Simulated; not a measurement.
Frontier orbitals of CH₆O₄Si (`CO[Si](O)(O)O`).

```xyz
12

C     0.353    1.838    0.265
O    -0.601    0.802    0.211
Si   -0.227   -0.750   -0.097
O    -1.685   -1.482   -0.031
O     0.534   -0.952   -1.527
O     0.856   -1.368    0.956
H    -0.170    2.770    0.481
H     0.883    1.945   -0.688
H     1.094    1.660    1.051
H    -1.692   -2.426   -0.192
H     0.059   -0.662   -2.306
H     0.597   -1.374    1.878
```

Charge 0, multiplicity 1. The structure was optimised at the PBE0-D4/def2-TZVP level. It is one conformer, not always the lowest. Basis def2-TZVPP.

Orbital energies of one run (eV). Highest occupied ones, from the top: -10.73, -11.28, -11.57, -12.14, -12.35, -13.19, -13.72, -14.21, -14.85, -15.33, -16.15, -16.25, -17.68, -18.92. Empty: 1.87, 2.92, 2.93, 3.70, 4.37, 4.95.

Which functional gave them?
A. LC-ωPBE
B. r2SCAN
C. ωB97M-V
D. PBE0

C. HOMO energies: ωB97M-V -10.73, r2SCAN -7.00, LC-ωPBE -11.14, PBE0 -8.29 eV.

LC-ωPBE has ω = 0.4 bohr⁻¹.

Wall times of runs on this molecule (12 atoms): LC-wPBE/def2-TZVPP single point, 2.8 s; PBE0-D4/def2-TZVP vibrational analysis, 3.2 min. They ran on 4 threads of Arm Neoverse V2. The hosts were shared, so the times are rough. The program was a development build.
